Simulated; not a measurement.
Reactions of C3H5F3 (`FCC(F)CF`).

Program: an electronic-structure code. Geometries: PBE0-D4/def2-TZVP. ΔE: electronic, gas phase. CCSD(T)/CBS is the MP2 limit (def2-TZVPP, def2-QZVPP) plus CCSD(T) − MP2 in def2-TZVPP, frozen cores. This one scheme is used for every species. One conformer a species, not always the lowest.

Q: Order these by ΔE at CCSD(T)/CBS, lowest first. (Best estimate.)
A. `FCC(F)CF` + H₂ → fluoromethane + `FCCF`
B. `FCC(F)CF` + HCl → `FCC(F)Cl` + fluoromethane
C. `FCC(F)CF` + `[SiH3]S` → `FCS[SiH3]` + `FCCF`
D. `FCC(F)CF` + `NC[SiH3]` → `FCNC[SiH3]` + `FCCF`
E. `FCC(F)CF` + H₂ → `CC(F)CF` + H–F

A: E (-1.21 eV), A (-0.42 eV), D (-0.04 eV), C (+0.25 eV), B (+0.34 eV).

Largest T1 diagnostic: 0.012, for `FCS[SiH3]`.

Wall-clock times of runs on species here: PBE0-D4/def2-TZVP vibrational analysis (12 runs), 0.15 s to 6.8 min each. They ran on 2 to 4 threads of Arm Neoverse V1 or Arm Neoverse V2 (where recorded). Some shared hosts; development build.
